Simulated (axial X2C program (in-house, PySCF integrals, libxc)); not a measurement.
## Ionising RfH

Computed with an axial X2C code built on PySCF integrals, spin-free (one-electron X2C) or two-component (2c: spin–orbit coupling with atomic mean-field Coulomb and Gaunt terms, which also bring small scalar terms), in Dyall basis sets with cores contracted in-house; open shells are unrestricted.

Basis sets: H dyall-v3z, Rf dyall-cv3z.

| Hamiltonian | level | RfH state | Re (Å) | ωe (cm⁻¹) | De (eV) |
| --- | --- | --- | --- | --- | --- |
| spin-free | HF | M_S = 1/2, Λ = 2 | 1.943 | 1545.4 | 2.23 |
| spin-free | PBE0 | M_S = 1/2, Λ = 2 | 1.894 | 1588.2 | 2.73 |
| 2c | HF | Ω = 3/2 | 1.914 | 1617.1 | 2.78 |
| 2c | PBE0 | Ω = 3/2 | 1.877 | 1611.3 | 2.78 |

Adiabatic ionisation energy (minimum to minimum, no zero-point term) and constants of RfH⁺:

```csv
Hamiltonian,level,RfH⁺ state,IE (eV),Re (Å),ωe (cm⁻¹),De (eV),fragments
spin-free,HF,"M_S = 0, Λ = 0",5.50,1.812,1926.0,1.75,Rf+ + H
spin-free,PBE0,"M_S = 0, Λ = 0",6.00,1.802,1883.3,2.65,Rf+ + H
2c,HF,Ω = 0,6.29,1.801,1944.0,1.45,Rf+ + H
2c,PBE0,Ω = 0,6.46,1.790,1900.4,2.39,Rf+ + H
```

Question: Add the zero-point terms to the ionisation energy at PBE0, 2c, and say whether the electron removed was bonding.

Answer: IE0 = IE + (ωe⁺ − ωe)/2 = 6.46 + (0.018) = 6.48 eV. Re changes by -0.087 Å, so the bond shortens, as on loss of an antibonding or a polarising non-bonding electron.

Question: Close the cycle De(RfH⁺) + IE(RfH) = De(RfH) + IE(Rf) to find the atomic ionisation energy at PBE0, 2c.

Answer: IE(Rf) = 2.39 + 6.46 − 2.78 = 6.07 eV, for the determinants used.

Each entry is the lowest single determinant of a limited PBE0 search at one distance. De goes to single-determinant-based atoms at the same level (for ions the charge split of lowest energy) and is withheld (n/a) where an atom does not fit its ground term or J level. Main or longest-lived isotopes. One determinant is a doubtful description, or other states lie close, for RfH; these need not be ground states, and all values refer to the states named. The functionals have no current term, which raises determinants with orbital currents.

Timing: 8 timed runs behind this (inputs of 2 atoms) took 2.9 to 13 s of wall time each (median 6.8 s), on one thread of AMD EPYC 9B45 (Zen 5) or Arm Neoverse V1. The hosts were shared with other jobs.
